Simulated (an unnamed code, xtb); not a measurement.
Bond length: GFN2-xTB against PBE0 for 12 species with C–H bonds (Å; each level at its own relaxed geometries; xtb for GFN2-xTB; the unnamed code for the rest; where no basis is named, def2-TZVP; DFT functionals carry a dispersion term only where D3 is named).

```tsv
species	quantity	GFN2-xTB	PBE	PBE0	GFN2-xTB − PBE0
C2H4Ge (SMILES [CH]1=[CH][GeH2]1), singlet	mean C–H bond	1.076	1.091	1.084	-0.008
C2H7NSi (SMILES C=C[SiH2]N), singlet	mean C–H bond	1.081	1.095	1.088	-0.007
CH7NSi (SMILES C[SiH2]N), singlet	mean C–H bond	1.086	1.100	1.093	-0.007
C2H6Ge (SMILES C=[CH][GeH3]), singlet	mean C–H bond	1.081	1.095	1.087	-0.006
[C3H11OSi]+ (SMILES C[Si](C)(C)[OH2+]), singlet	mean C–H bond	1.088	1.100	1.093	-0.005
C3H6Ge (SMILES C#C[CH2][GeH3]), singlet	mean C–H bond	1.079	1.091	1.083	-0.005
C3H12Si2 (SMILES CC(C)([SiH3])[SiH3]), singlet	mean C–H bond	1.090	1.102	1.095	-0.005
[C3H9Ge]+ (SMILES C[C+](C)[GeH3]), singlet	mean C–H bond	1.096	1.107	1.100	-0.004
C2H6Cl2Si (SMILES ClCC[SiH2]Cl), singlet	mean C–H bond	1.090	1.100	1.092	-0.002
CH8OSi2 (SMILES OC[SiH2][SiH3]), singlet	mean C–H bond	1.095	1.104	1.096	-0.001
C3H9Ga (SMILES CC[CH2][GaH2]), singlet	mean C–H bond	1.095	1.103	1.096	-0.001
C3H8Ga2, [CH2]1[CH2][GaH][CH2][GaH]1 (C1), singlet	mean C–H bond	1.098	1.103	1.096	+0.002
```

Over these rows GFN2-xTB lies above PBE0 in 1 and below it in 11. Mean signed difference -0.004 Å (median -0.005), mean absolute 0.004 Å. Range: -0.008 (C2H4Ge (SMILES [CH]1=[CH][GeH2]1), singlet) to +0.002 (C3H8Ga2, [CH2]1[CH2][GaH][CH2][GaH]1 (C1), singlet); nearest: CH8OSi2 (SMILES OC[SiH2][SiH3]), singlet; C3H9Ga (SMILES CC[CH2][GaH2]), singlet.

PBE0 is itself an approximate functional, so these are differences between two approximations. How the rows were picked: each rests on the lowest structure that PBE0 found for a species, here main-group singlets alone whose bonds of this kind lie within 0.06 Å of each other, and only if it has the bonds drawn (isomer and cluster sets apart). 195 such values of this class stand on points that pass the checks (modes over 15 cm⁻¹, clear bonding, no singlet with degenerate open orbitals and, where defined, T1 under 0.022 for singlets or 0.03 for open shells and <S²> within 0.1 of the pure value); species with a large T1 in CCSD(T) are not taken. For 132 of them GFN2-xTB reaches like points (same bonds, angles within 12°, torsions within 30°, angle sums at three-coordinate atoms within 8°) that pass too; the other 63 are left out, so the spread may be understated. These 12, one a species, are a random draw from those not tabulated elsewhere. Differences are taken before rounding.

C2H4Ge (SMILES [CH]1=[CH][GeH2]1), singlet: The multiplicity was held at 1; other spin states were not compared, and one may lie lower.
